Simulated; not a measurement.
Species: Se III. Configuration: [Ar] 3d10 4s2 4p2 (the NIST ground configuration). Calculated with a radial shooting solver on a logarithmic mesh with Libxc functionals: scalar-relativistic Kohn-Sham, PBEsol, spin-polarised, spherical densities, finite nucleus; open shells are filled with parallel spins first; Fermi nuclear charge, rms radius 4.14 fm.

Local quantities along the radius. ELF = 1/(1 + alpha^2) is the electron localisation function; alpha = (tau - tau_W)/tau_unif compares the Pauli kinetic energy density with that of the uniform gas (summed over spins). tau is taken from the large components.

```
   r/bohr * ELF (the largest magnitude, 1, reaches the edge; | marks zero)
 0.002625 |                                                      *
 0.003501 |                                                      *
 0.004669 |                                                      *
 0.006228 |                                                      *
 0.008306 |                                                      *
  0.01108 |                                                      *
  0.01478 |                                                      *
  0.01971 |                                                      *
  0.02629 |                                                    *
  0.03506 |                                                *
  0.04676 |                                *
  0.06237 |                *
  0.08318 |                   *
   0.1109 |                                   *
    0.148 |                                           *
   0.1974 |                                  *
   0.2632 |              *
   0.3511 |                     *
   0.4683 |                                       *
   0.6245 |                                         *
    0.833 |                            *
    1.111 |           *
    1.482 |                      *
    1.976 |                                          *
    2.636 |                                      *
    3.516 |              *
    4.689 |*
    6.254 *
```

On this mesh the ELF has minima near r = 0.072, 0.30, 1.1 bohr, which separate the shells, and maxima near 0.15 (0.79), 0.54 (0.78), 2.3 (0.78).

Cost: the run behind this needed 0.23 s (wall time) on one thread (processor not recorded).
